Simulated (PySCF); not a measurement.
Am⁺ (americium, charge +1) across methods

[Rn] 5f7 7s1, high-spin 9S determinant. All numbers are calculated (PySCF 2.14, the spin-free X2C one-electron Hamiltonian (Gaussian nucleus), in cc-pVDZ-X2C (9s8p6d4f1g, 100 functions)).

```csv
method,E (hartree),mean ε 6p β (eV),mean ε 5f α (eV),mean ε 7s α (eV),Σ⟨r²⟩ (bohr²),⟨S²⟩
r2SCAN,-30392.99,-27.954,-10.120,-9.495,72.39,20.004
UHF,-30384.69614,-32.265,-16.724,-10.927,73.27,20.008
PBE,-30393.92,-27.452,-9.973,-9.439,72.46,20.002
LDA,-30376.36,-27.876,-10.124,-9.709,72.30,20.002
```

**Question.** Estimate the same row for PBE0.

**Answer.** E (hartree) = -30393.09; mean ε 6p β (eV) = -28.993; mean ε 5f α (eV) = -11.821; mean ε 7s α (eV) = -9.910; Σ⟨r²⟩ (bohr²) = 72.37; ⟨S²⟩ = 20.003.

Spin-orbit coupling, which splits the p, d and f shells strongly at this Z, is absent.
